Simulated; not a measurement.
BBr2, charge +1, singlet, geometry from GFN2-xTB (a state made from the parent by changing its charge); PBE/STO-3G.

The program was given this input:
Input:
```yaml
crystal:
  periodic: [false, false, false]
  atoms:
    - {symbol: Br, position_ang: [-0.00000000, -0.00000000, -1.74081997]}
    - {symbol: B, position_ang: [0.00000000, 0.00000000, 0.00000000]}
    - {symbol: Br, position_ang: [0.00000000, 0.00000000, 1.74081997]}
basis:
  gaussian:
    orbitals: STO-3G
hamiltonian:
  xc: pbe
total_charge: 1
```

The log (banner, timings and long lists left out):

```
Functional definition: PBE
416 factors; integrals over basis functions are off by at most 5.9e-5 eV
mean field evaluation 1: about -139198.5106 eV, gradient 1.1e1 eV
mean field evaluation 2: about -139195.7830 eV, gradient 3.1e1 eV
mean field evaluation 4: about -139198.9460 eV, gradient 1.9e-2 eV
mean field evaluation 8: about -139198.9285 eV, gradient 1.7e-4 eV
mean field -139198.92845587 eV, -5115.4662683307 hartree, gradient 5.1e-6 eV, S^2 0.000000; 0 other end points of the search recorded, 0 dependent functions left out
reference -139198.92846755 eV, -5115.4662687601 hartree; 37, 37 occupied and 4, 4 virtual orbitals, 416 factors
Total energy: -139198.92846755 eV, -5115.4662687601 hartree
```
